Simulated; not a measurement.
Program: an electronic-structure code.

input.yaml

```yaml
crystal:
  periodic: [false, false, false]
  atoms:
    - { symbol: Si, position_ang: [0.0, 0.0, 0.0] }
    - { symbol: Si, position_ang: [0.0, 0.0, 2.57] }
    - { symbol: H, position_ang: [-1.3148, -0.4067, 3.0574] }
    - { symbol: H, position_ang: [1.0096, -0.9353, 3.0574] }
    - { symbol: H, position_ang: [0.3052, 1.342, 3.0574] }
    - { symbol: O, position_ang: [1.5842, 0.0, -0.5594] }
    - { symbol: H, position_ang: [1.9006, -0.9521, -0.6761] }
    - { symbol: O, position_ang: [-0.7913, 1.3709, -0.5594] }
    - { symbol: H, position_ang: [-1.7491, 1.1401, -0.7818] }
    - { symbol: O, position_ang: [-0.7913, -1.3709, -0.5594] }
    - { symbol: H, position_ang: [-1.2459, -1.8365, 0.2129] }
    - { symbol: Br, position_ang: [1.3688, 2.0643, 0.823] }
    - { symbol: H, position_ang: [0.8062, 1.2158, 2.0917] }
basis:
  gaussian: { orbitals: def2-SVP }
hamiltonian:
  xc: hf
neb:
  order_check: false
  images: 7
  f_tol: 0.05
  max_iterations: 8
  final_atoms:
    - { symbol: Si, position_ang: [0.0, 0.0, 0.0] }
    - { symbol: Si, position_ang: [0.0, 0.0, 2.57] }
    - { symbol: H, position_ang: [-1.3148, -0.4067, 3.0574] }
    - { symbol: H, position_ang: [1.0096, -0.9353, 3.0574] }
    - { symbol: H, position_ang: [0.3052, 1.342, 3.0574] }
    - { symbol: O, position_ang: [1.5842, 0.0, -0.5594] }
    - { symbol: H, position_ang: [1.9006, -0.9521, -0.6761] }
    - { symbol: O, position_ang: [-0.7913, 1.3709, -0.5594] }
    - { symbol: H, position_ang: [-1.7491, 1.1401, -0.7818] }
    - { symbol: O, position_ang: [-0.7913, -1.3709, -0.5594] }
    - { symbol: H, position_ang: [-1.2459, -1.8365, 0.2129] }
    - { symbol: Br, position_ang: [1.3688, 2.0643, 0.823] }
    - { symbol: H, position_ang: [0.8062, 1.2158, 2.0917] }
  initial_path:
    images:
      - { positions_ang: [[0.0, 0.0, 0.0], [0.0, 0.0, 2.57], [-1.3148, -0.4067, 3.0574], [1.0096, -0.9353, 3.0574], [0.3052, 1.342, 3.0574], [1.5842, 0.0, -0.5594], [1.9006, -0.9521, -0.6761], [-0.7913, 1.3709, -0.5594], [-1.7491, 1.1401, -0.7818], [-0.7913, -1.3709, -0.5594], [-1.2459, -1.8365, 0.2129], [1.3688, 2.0643, 0.823], [0.8062, 1.2158, 2.0917]] }
      - { positions_ang: [[0.0, 0.0, 0.0], [0.0, 0.0, 2.57], [-1.3148, -0.4067, 3.0574], [1.0096, -0.9353, 3.0574], [0.3052, 1.342, 3.0574], [1.5842, 0.0, -0.5594], [1.9006, -0.9521, -0.6761], [-0.7913, 1.3709, -0.5594], [-1.7491, 1.1401, -0.7818], [-0.7913, -1.3709, -0.5594], [-1.2459, -1.8365, 0.2129], [1.3688, 2.0643, 0.823], [0.8062, 1.2158, 2.0917]] }
      - { positions_ang: [[0.0, 0.0, 0.0], [0.0, 0.0, 2.57], [-1.3148, -0.4067, 3.0574], [1.0096, -0.9353, 3.0574], [0.3052, 1.342, 3.0574], [1.5842, 0.0, -0.5594], [1.9006, -0.9521, -0.6761], [-0.7913, 1.3709, -0.5594], [-1.7491, 1.1401, -0.7818], [-0.7913, -1.3709, -0.5594], [-1.2459, -1.8365, 0.2129], [1.3688, 2.0643, 0.823], [0.8062, 1.2158, 2.0917]] }
      - { positions_ang: [[0.0, 0.0, 0.0], [0.0, 0.0, 2.57], [-1.3148, -0.4067, 3.0574], [1.0096, -0.9353, 3.0574], [0.3052, 1.342, 3.0574], [1.5842, 0.0, -0.5594], [1.9006, -0.9521, -0.6761], [-0.7913, 1.3709, -0.5594], [-1.7491, 1.1401, -0.7818], [-0.7913, -1.3709, -0.5594], [-1.2459, -1.8365, 0.2129], [1.3688, 2.0643, 0.823], [0.8062, 1.2158, 2.0917]] }
      - { positions_ang: [[0.0, 0.0, 0.0], [0.0, 0.0, 2.57], [-1.3148, -0.4067, 3.0574], [1.0096, -0.9353, 3.0574], [0.3052, 1.342, 3.0574], [1.5842, 0.0, -0.5594], [1.9006, -0.9521, -0.6761], [-0.7913, 1.3709, -0.5594], [-1.7491, 1.1401, -0.7818], [-0.7913, -1.3709, -0.5594], [-1.2459, -1.8365, 0.2129], [1.3688, 2.0643, 0.823], [0.8062, 1.2158, 2.0917]] }
      - { positions_ang: [[0.0, 0.0, 0.0], [0.0, 0.0, 2.57], [-1.3148, -0.4067, 3.0574], [1.0096, -0.9353, 3.0574], [0.3052, 1.342, 3.0574], [1.5842, 0.0, -0.5594], [1.9006, -0.9521, -0.6761], [-0.7913, 1.3709, -0.5594], [-1.7491, 1.1401, -0.7818], [-0.7913, -1.3709, -0.5594], [-1.2459, -1.8365, 0.2129], [1.3688, 2.0643, 0.823], [0.8062, 1.2158, 2.0917]] }
      - { positions_ang: [[0.0, 0.0, 0.0], [0.0, 0.0, 2.57], [-1.3148, -0.4067, 3.0574], [1.0096, -0.9353, 3.0574], [0.3052, 1.342, 3.0574], [1.5842, 0.0, -0.5594], [1.9006, -0.9521, -0.6761], [-0.7913, 1.3709, -0.5594], [-1.7491, 1.1401, -0.7818], [-0.7913, -1.3709, -0.5594], [-1.2459, -1.8365, 0.2129], [1.3688, 2.0643, 0.823], [0.8062, 1.2158, 2.0917]] }
      - { positions_ang: [[0.0, 0.0, 0.0], [0.0, 0.0, 2.57], [-1.3148, -0.4067, 3.0574], [1.0096, -0.9353, 3.0574], [0.3052, 1.342, 3.0574], [1.5842, 0.0, -0.5594], [1.9006, -0.9521, -0.6761], [-0.7913, 1.3709, -0.5594], [-1.7491, 1.1401, -0.7818], [-0.7913, -1.3709, -0.5594], [-1.2459, -1.8365, 0.2129], [1.3688, 2.0643, 0.823], [0.8062, 1.2158, 2.0917]] }
      - { positions_ang: [[0.0, 0.0, 0.0], [0.0, 0.0, 2.57], [-1.3148, -0.4067, 3.0574], [1.0096, -0.9353, 3.0574], [0.3052, 1.342, 3.0574], [1.5842, 0.0, -0.5594], [1.9006, -0.9521, -0.6761], [-0.7913, 1.3709, -0.5594], [-1.7491, 1.1401, -0.7818], [-0.7913, -1.3709, -0.5594], [-1.2459, -1.8365, 0.2129], [1.3688, 2.0643, 0.823], [0.8062, 1.2158, 2.0917]] }
  n_images: 5
```

Command:

```bash
$ dft run input.yaml --threads 4 --pin off --max-ram 5120MiB --backend cpu --events-out ev --progress --plain --runs-dir out
```

Question: Does this input run?

Answer: The input was rejected before any iteration.

```
Error: YAML parse error: error: line 51 column 3: unknown field `n_images`, expected one of images, spring, climbing, order_check, relax_end_points, f_tol, exx_force_gate, max_iterations, max_displacement, density_extrapolation, optimiser, initial_path, freeze_fraction, magnetization_jump, magnetization_bend, levels_near_fermi, parallel_images, constraints, final_atoms
  --> <input>:51:3
   |
49 |       - { positions_ang: [[0.0, 0.0, 0.0], [0.0, 0.0, 2.57], [-1.31…
50 |       - { positions_ang: [[0.0, 0.0, 0.0], [0.0, 0.0, 2.57], [-1.31…
51 |   n_images: 5
   |   ^ unknown field `n_images`, expected one of images, spring, climbing, order_check, relax_end_points, f_tol, exx_force_gate, max_iterations, max_displacement, density_extrapolation, optimiser, initial_path, freeze_fraction, magnetization_jump, magnetization_bend, levels_near_fermi, parallel_images, constraints, final_atoms
```

The run behind this (13 atoms in its input) lasted 0.02 s of wall time on 4 threads of Intel Xeon Platinum 8581C (Emerald Rapids). The host was shared, and the program was a development build.
